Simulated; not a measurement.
A nudged elastic band was laid between two geometries of CH6BOSi (10 atoms, charge 1, multiplicity 1).

Computed with an electronic-structure code, RKS PBE0-D4/6-31G*.

* movable images: 5
* climbing image: yes
* spring: 5.0 eV/Å²
* optimiser: quadratic models (default)
* start path: through a guess of the saddle point
* force threshold: 0.05 eV/Å
* iteration limit: 60
* end points: relaxed

Initial state:

```xyz
10
Properties=species:S:1:pos:R:3
B -0.687 0.139 -0.980
C 0.356 0.256 -0.020
O 1.507 1.123 0.129
Si -0.526 -0.974 0.924
H -1.205 0.496 -1.986
H 1.327 2.041 -0.163
H 2.302 0.781 -0.333
H -1.464 -0.826 -0.460
H -1.461 -0.633 2.017
H -0.149 -2.402 0.872
```

Final state:

```xyz
10
Properties=species:S:1:pos:R:3
B -0.655 0.090 -1.009
C 0.338 0.281 -0.009
O 1.592 1.003 0.043
Si -0.545 -0.946 0.937
H -1.065 0.298 -2.103
H 1.507 1.883 0.468
H 2.003 1.105 -0.841
H -1.500 -0.780 -0.433
H -1.496 -0.555 1.997
H -0.177 -2.379 0.950
```

What changes between the two ends?

No bond is made or broken. The dihedral B1–C2–O3–H7 goes from -88 to -26°.

What energy profile does the band end with?

The run converged. The highest image is number 3 of 0 to 6, 0.072 eV above the ends, which have the same energy within 2 meV. A vibrational analysis at the climbing image gives one clearly imaginary mode, 167i cm⁻¹: a first-order saddle point. Limits of this set-up: the dipole of an ion depends on the origin.

| image | path coordinate (Å) | energy (eV) | dihedral B1–C2–O3–H7 (°) |
| --- | --- | --- | --- |
| 0 | 0.00 | 0.000 | -88 |
| 1 | 0.93 | 0.000 | -32 |
| 2 | 1.87 | 0.029 | 19 |
| 3 | 2.80 | 0.072 | 59 |
| 4 | 3.41 | 0.053 | 34 |
| 5 | 4.01 | 0.014 | 6 |
| 6 | 4.61 | 0.000 | -26 |

What is the geometry of the highest image?


```xyz
10
Properties=species:S:1:pos:R:3:forces:R:3
B -0.628 -0.020 -1.112 0.03 0.01 -0.03
C 0.374 0.228 -0.135 0.01 0.00 0.01
O 1.583 1.019 -0.196 -0.03 -0.02 -0.02
Si -0.582 -0.849 0.914 -0.01 0.00 0.01
H -1.074 0.162 -2.195 -0.01 0.00 0.01
H 2.156 0.952 0.593 0.01 0.00 0.01
H 1.412 1.961 -0.408 0.00 0.02 0.00
H -1.487 -0.839 -0.481 -0.01 -0.01 0.01
H -1.530 -0.341 1.929 0.00 0.00 0.00
H -0.224 -2.272 1.091 0.00 0.00 0.00
```

What are the harmonic wavenumbers there?

167i, 217, 314, 472, 527, 584, 629, 665, 683, 749, 812, 850, 1003, 1021, 1195, 1491, 1595, 1707, 1881, 2312, 2340, 2789, 3628, 3726 cm⁻¹.

The run took 11 min on 1 thread of Arm Neoverse V2, with other jobs on the host, peak memory 0.14 GiB.
